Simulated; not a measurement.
Results of a calculation; reference values are marked as such.
Ionisation ladder of mendelevium, from Md LXXXIX to Md CI. Each ion is in the ground configuration listed by NIST, and IE = E(next ion) - E(this ion), with E = 0 for the bare nucleus. Level of theory: scalar-relativistic Kohn-Sham, PBE, spin-unpolarised, spherical densities, point nucleus (a radial shooting solver on a logarithmic mesh with Libxc functionals).

[
 {"species": "Md LXXXIX", "configuration": "[Ne] 3s2 3p1", "E (hartree)": "-24233.4314", "IE, Delta-SCF (eV)": "13492.6", "-e(HOMO) (eV)": "13407.2", "HOMO": "3p", "<r> HOMO (bohr)": "0.123", "IE, NIST (eV)": "14800", "kind": "theory", "error (eV)": "-1307.4"},
 {"species": "Md XC", "configuration": "[Ne] 3s2", "E (hartree)": "-23737.5887", "IE, Delta-SCF (eV)": "15329.2", "-e(HOMO) (eV)": "15241.2", "HOMO": "3s", "<r> HOMO (bohr)": "0.120", "IE, NIST (eV)": "15200", "kind": "theory", "error (eV)": "+129.2"},
 {"species": "Md XCI", "configuration": "[Ne] 3s1", "E (hartree)": "-23174.2501", "IE, Delta-SCF (eV)": "15520.2", "-e(HOMO) (eV)": "15430.7", "HOMO": "3s", "<r> HOMO (bohr)": "0.119", "IE, NIST (eV)": "15400", "kind": "theory", "error (eV)": "+120.2"},
 {"species": "Md XCII", "configuration": "[Ne]", "E (hartree)": "-22603.8919", "IE, Delta-SCF (eV)": "32557", "-e(HOMO) (eV)": "32325", "HOMO": "2p", "<r> HOMO (bohr)": "0.0467", "IE, NIST (eV)": "31000", "kind": "theory", "error (eV)": "+1557.2"},
 {"species": "Md XCIII", "configuration": "[He] 2s2 2p5", "E (hartree)": "-21407.4386", "IE, Delta-SCF (eV)": "33066", "-e(HOMO) (eV)": "32832", "HOMO": "2p", "<r> HOMO (bohr)": "0.0465", "IE, NIST (eV)": "31500", "kind": "theory", "error (eV)": "+1566.4"},
 {"species": "Md XCIV", "configuration": "[He] 2s2 2p4", "E (hartree)": "-20192.2726", "IE, Delta-SCF (eV)": "33577", "-e(HOMO) (eV)": "33340", "HOMO": "2p", "<r> HOMO (bohr)": "0.0463", "IE, NIST (eV)": "32000", "kind": "theory", "error (eV)": "+1577.2"},
 {"species": "Md XCV", "configuration": "[He] 2s2 2p3", "E (hartree)": "-18958.3340", "IE, Delta-SCF (eV)": "34089", "-e(HOMO) (eV)": "33851", "HOMO": "2p", "<r> HOMO (bohr)": "0.0460", "IE, NIST (eV)": "32500", "kind": "theory", "error (eV)": "+1589.0"},
 {"species": "Md XCVI", "configuration": "[He] 2s2 2p2", "E (hartree)": "-17705.5845", "IE, Delta-SCF (eV)": "34601", "-e(HOMO) (eV)": "34361", "HOMO": "2p", "<r> HOMO (bohr)": "0.0458", "IE, NIST (eV)": "39500", "kind": "theory", "error (eV)": "-4899.0"},
 {"species": "Md XCVII", "configuration": "[He] 2s2 2p1", "E (hartree)": "-16434.0194", "IE, Delta-SCF (eV)": "35112", "-e(HOMO) (eV)": "34872", "HOMO": "2p", "<r> HOMO (bohr)": "0.0456", "IE, NIST (eV)": "40100", "kind": "theory", "error (eV)": "-4988.3"},
 {"species": "Md XCVIII", "configuration": "[He] 2s2", "E (hartree)": "-15143.6866", "IE, Delta-SCF (eV)": "41278", "-e(HOMO) (eV)": "41052", "HOMO": "2s", "<r> HOMO (bohr)": "0.0479", "IE, NIST (eV)": "41000", "kind": "theory", "error (eV)": "+278.3"},
 {"species": "Md XCIX", "configuration": "[He] 2s1", "E (hartree)": "-13626.7354", "IE, Delta-SCF (eV)": "41749", "-e(HOMO) (eV)": "41524", "HOMO": "2s", "<r> HOMO (bohr)": "0.0477", "IE, NIST (eV)": "41548", "kind": "theory", "error (eV)": "+201.0"},
 {"species": "Md C", "configuration": "[He]", "E (hartree)": "-12092.4869", "IE, Delta-SCF (eV)": "163587", "-e(HOMO) (eV)": "162579", "HOMO": "1s", "<r> HOMO (bohr)": "0.0117", "IE, NIST (eV)": "162066", "kind": "theory", "error (eV)": "+1520.6"},
 {"species": "Md CI", "configuration": "1s1", "E (hartree)": "-6080.7895", "IE, Delta-SCF (eV)": "165467", "-e(HOMO) (eV)": "164579", "HOMO": "1s", "<r> HOMO (bohr)": "0.0117", "IE, NIST (eV)": "164764", "kind": "theory", "error (eV)": "+702.7"}
]

Reference values: NIST Atomic Spectra Database (exp. = measured, semi-emp. = semi-empirical, theory = theoretical value adopted there). The ionisation energy per charge of the ion left behind rises most, in proportion, at Md C ([He]), from 421.71 to 1635.9 eV. Spin polarisation and multiplet splitting are left out, so open shells lie too high by an amount that depends on their filling. Spin-orbit splitting is averaged out at the scalar-relativistic level. Nuclear size, the Breit interaction and QED, all absent here, shift the 1s and 2s values of heavy ions.

Beside tabulated values, note that spin-unpolarised runs miss the spin-polarisation part of the exchange energy of open shells, and scalar-relativistic runs lack spin-orbit coupling.

Cost: 13 timed runs behind this took 0.02 to 0.07 s of wall time each (median 0.05 s), on one thread (processor not recorded).
